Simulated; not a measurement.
A structure relaxed at PBE0-D4/def2-TZVP, charge 0, multiplicity 1:

Cartesian coordinates in Å:
```
Cl -0.805 1.823 1.118
C -0.654 0.129 0.709
Zn 0.215 -1.607 1.266
Ge 0.653 -0.408 -0.783
H -1.652 -0.230 0.426
H 1.989 0.321 -0.501
H 0.254 -0.028 -2.235
```

(1) Give its formula and SMILES.

(2) Summarise the bond lengths by kind.

Results:

(1) CH3ClGeZn, `Cl[CH]1[Zn][GeH2]1`.

(2) 1 × C–Cl 1.749 Å; 1 × C–Zn 2.020 Å; 1 × C–Ge 2.055 Å; 1 × C–H 1.098 Å; 1 × Ge–Zn 2.415 Å; 2 × Ge–H 1.548 to 1.553 Å.

Computed with an electronic-structure code.

Wall-clock times of runs on this molecule (7 atoms): PBE0-D4/def2-TZVP relaxation, 33 s; PBE0-D4/def2-TZVP vibrational analysis, 1.8 min. They ran on 4 threads (processor not recorded). The program was a development build.
